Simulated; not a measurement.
Reactions of `C[O][Mg][O][SiH3]`.

Isolated molecules relaxed with PBE0-D4/def2-TZVP; ΔE leaves out vibrations. CBS: MP2 limit from def2 TZ/QZ plus the TZ coupled-cluster correction, frozen cores. This one scheme is used for every species. DFT in def2-TZVPP. def2 core potentials past Kr. For Br, Mg, W outer-core shells are correlated without core-valence functions, which leaves a few kJ/mol of doubt a bond. Scalar relativity is left out up to krypton. One conformer a species, not always the lowest.

```csv
reaction,ωB97X-V (kcal/mol),CCSD(T)/CBS(def2) (kcal/mol)
`C[O][Mg][O][SiH3]` + HCl → `C[O][Mg][Cl]` + `O[SiH3]`,-11.9,-9.8
`C[O][Mg][O][SiH3]` + NH₃ → `C[O][Mg][NH2]` + `O[SiH3]`,23.5,25.1
`C[O][Mg][O][SiH3]` + H₂S → `[SiH3][O][Mg][SH]` + CH₃OH,-3.7,-3.2
`C[O][Mg][O][SiH3]` + H–F → `[F][Mg][O][SiH3]` + CH₃OH,-15.2,-13.1
`C[O][Mg][O][SiH3]` + HBr → `C[O][Mg][Br]` + `O[SiH3]`,-14.0,-12.1
`C[O][Mg][O][SiH3]` + H–F → `C[O][Mg][F]` + `O[SiH3]`,-6.7,-3.8
`C[O][Mg][O][SiH3]` + `C[N]=[W]([OH])(=[N]C)[O]C` → `C[N]=[W](=[N]C)([O]C)[O]C` + `[OH][Mg][O][SiH3]`,-1.8,-1.8
`C[O][Mg][O][SiH3]` + H₂O → `[OH][Mg][O][SiH3]` + CH₃OH,-0.7,0.5
`C[O][Mg][O][SiH3]` → `[MgH][O][SiH3]` + `C=O`,51.6,53.7
`C[O][Mg][O][SiH3]` + `C=C[SiH](C)O` → `C=C[SiH](C)O[SiH3]` + `C[O][Mg][OH]`,3.2,4.0
```

Largest T1 diagnostic: 0.018, for `C[N]=[W]([OH])(=[N]C)[O]C`.

Wall-clock times of runs on species here: PBE0-D4/def2-TZVP vibrational analysis (21 runs), 0.8 s to 7.6 min each. They ran on 2 to 4 threads of various AMD EPYC, Arm Neoverse and Intel Xeon processors (where recorded), plus one NVIDIA H100 GPU for one of the runs. Some shared hosts and GPUs; development build.
